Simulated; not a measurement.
The same path of C2H2BrCl (6 atoms, charge 0, multiplicity 1) was run twice with different band settings. The coordinate that changes most is the dihedral H6–C1–C2–Br4.

The calculation used RKS B3LYP-D4/def2-SVP.

Relaxed end points:

```xyz
6
Properties=species:S:1:pos:R:3
C 0.541 0.242 0.545
C -0.352 -0.137 -0.368
Cl -1.488 0.958 -1.089
Br -0.479 -1.932 -0.982
H 1.238 -0.478 0.975
H 0.582 1.283 0.872
```

```xyz
6
Properties=species:S:1:pos:R:3
C 0.541 0.242 0.545
C -0.353 -0.137 -0.368
Cl -1.488 0.958 -1.089
Br -0.479 -1.932 -0.982
H 0.582 1.283 0.872
H 1.239 -0.478 0.975
```

Common settings: movable images 5; climbing image yes; spring 5.0 eV/Å²; optimiser quadratic models (default); start path through a guess of the saddle point; iteration limit 60; end points relaxed.

| run | force threshold |
| --- | --- |
| 1 | 0.05 eV/Å |
| 2 | 0.5 eV/Å |

Question: What does each run give, and how far can it be trusted?

Answer: Run 1: converged after 12 iterations, highest image 3.112 eV above the first end. Neighbouring images differ by up to 1.4 eV, so the band resolves the path poorly. A vibrational analysis at the climbing image gives one clearly imaginary mode, 2189i cm⁻¹: a first-order saddle point.
Run 2: converged after 6 iterations, highest image 3.144 eV above the first end. The threshold of 0.5 eV/Å is loose, so the images may lie well off the minimum-energy path. Neighbouring images differ by up to 1.5 eV, so the band resolves the path poorly. The order of the stationary point at the top wasn't checked.

Wall-clock times: B3LYP-D4/def2-SVP relaxation (2 runs, 6 atoms), 30 to 33 s each; B3LYP-D4/def2-SVP vibrational analysis, 83 s; B3LYP-D4/def2-SVP path search (2 runs, 6 atoms), 2 to 3.8 min each. They ran on one thread of Intel Xeon at 2.7 GHz. Launch command: `dft run input.yaml --threads 1 --pin off --max-ram 2048MiB --backend cpu --events-out ev --progress --plain --runs-dir out`. This isn't a like-for-like benchmark. The hosts were shared, so the times are rough. The program was a development build.
